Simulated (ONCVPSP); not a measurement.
# Pseudopotential generation for Mo: ONCV, PBEsol, fully relativistic.

- Element: Mo
- Generator: ONCVPSP 4.0.1
- Type: optimised norm-conserving Vanderbilt (ONCV)
- Functional: PBEsol
- Relativity: fully relativistic
- Frozen core: [Kr]
- Valence charge: 6
- Reference configuration: 4d5 5s1
- Partial waves: 5s: rc 2.50 bohr, ncon 4, nbas 7, qcut 2 1/bohr, 2 projectors, debl 2 Ha; p scattering state at 0.22 Ha: rc 2.00 bohr, ncon 4, nbas 7, qcut 4.4 1/bohr, 2 projectors, debl 2.3 Ha; 4d: rc 2.20 bohr, ncon 4, nbas 9, qcut 8.1 1/bohr, 3 projectors, debl 3.2 Ha
- Local potential: polynomial inside 1.60 bohr (lpopt 2, dvloc0 0 Ha)
- Core correction: none

Open shells are filled in proportion to 2j + 1.

All-electron outer shells of the reference configuration (PBEsol, scalar-relativistic, ld1.x):

| shell | level (eV) | outermost node (bohr) | outermost maximum (bohr) |
| --- | --- | --- | --- |
| 4p | -38.46 | 0.52 | 1.06 |
| 5s | -4.12 | 1.34 | 2.93 |
| 4d | -3.77 | 0.53 | 1.38 |

Is a potential produced?

No. ONCVPSP 4.0.1 stopped with "optimize: ERROR ps0norm > uunorm, code will stop": the continuity conditions at rc already need more norm inside rc than the all-electron wave has, so norm conservation cannot be met. It happened in the p channel.

Cost: the ONCVPSP run behind this lasted 0.82 s of wall time on one thread (processor not recorded).
